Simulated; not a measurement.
## Cost against result

Saddle point of C₂H₈BNO, singlet (C₂H₈BNO ([CH3][NH][B]([CH3])[OH]) → CH₃BO ([CH3][B][O]) + CH₅N ([CH3][NH2]) (still joined by a long B–N bond); bonds formed: N2–H5; bonds broken: O4–H5; bonds weakened to dative contacts: B1–N2), PBE0-D4/def2-TZVP structure:

| atom | x (Å) | y (Å) | z (Å) |
| --- | --- | --- | --- |
| B1 | -0.6082 | 0.6839 | 0.3820 |
| N2 | 0.9174 | 0.4470 | 0.0242 |
| C3 | 1.4680 | -0.9022 | 0.0522 |
| O4 | -0.4786 | 1.3881 | 1.4757 |
| H5 | 0.7471 | 1.1139 | 1.0733 |
| C6 | -1.8090 | 0.1277 | -0.4485 |
| H7 | 1.2569 | 0.9732 | -0.7735 |
| H8 | 2.5596 | -0.8796 | 0.0619 |
| H9 | 1.1371 | -1.4949 | -0.8058 |
| H10 | 1.1320 | -1.4028 | 0.9623 |
| H11 | -1.8097 | 0.5343 | -1.4657 |
| H12 | -1.7480 | -0.9609 | -0.5552 |
| H13 | -2.7646 | 0.3722 | 0.0171 |

Barriers are electronic and count from the start structure reached by relaxing down the imaginary mode.

Basis: as named in each row; cores frozen in the correlated methods. B3LYP uses VWN-RPA correlation. Extrapolation: Hartree–Fock as exp(−7.88 √X), correlation as X^−2.97.

Times are rough, for one single point on 8 threads of a shared host (Arm Neoverse V1).

The estimate by CCSD(T) at an estimated basis limit (MP2 extrapolated from triple and quadruple zeta, plus CCSD(T) − MP2 in triple zeta) is 45.82 kcal/mol.

```tsv
method	basis	time (s)	barrier (kcal/mol)	method less estimate
HF	STO-3G	under 1	71.52	25.71
PBE-D4	STO-3G	under 1	32.94	-12.88
SPW92	def2-SVP	under 1	35.55	-10.27
B3LYP-D4	6-31G	under 1	44.96	-0.85
PBE-D4	def2-SVP	under 1	37.36	-8.46
PBE0-D4	def2-SVP	under 1	42.38	-3.43
SPW92	def2-TZVPP	under 1	37.83	-7.99
PBE-D4	def2-TZVPP	1	39.31	-6.51
BLYP-D4	def2-TZVPP	1	41.42	-4.40
PBE0-D4	def2-TZVPP	1	43.95	-1.87
B3LYP-D4	def2-TZVPP	1	45.04	-0.77
BHLYP-D4	def2-TZVPP	1	50.45	4.63
CAM-B3LYP-D4	def2-TZVPP	2	46.06	0.25
wB97M-V	def2-SVP	2	43.44	-2.38
r2SCAN-D4	def2-TZVPP	2	43.07	-2.74
r2SCAN0-D4	def2-TZVPP	2	46.23	0.42
B2PLYP	def2-TZVPP	3	44.84	-0.97
PBE-QIDH	def2-TZVPP	3	45.78	-0.03
RPA on PBE	def2-TZVPP	3	43.93	-1.88
CCSD(T)	def2-SVP	3	44.21	-1.61
wB97X-V	def2-TZVPP	4	45.67	-0.15
wB97M-V	def2-TZVPP	4	45.35	-0.47
B97M-V	def2-TZVPP	4	46.74	0.92
MP2	def2-QZVPP	14	43.92	-1.90
CCSD(T)	def2-TZVPP	100	45.32	-0.50
```

All methods are single points on the PBE0-D4 structures.

No T1 diagnostic of these runs exceeds 0.015.

Labels in which every atom is bracketed show which atoms are joined, not bond orders.
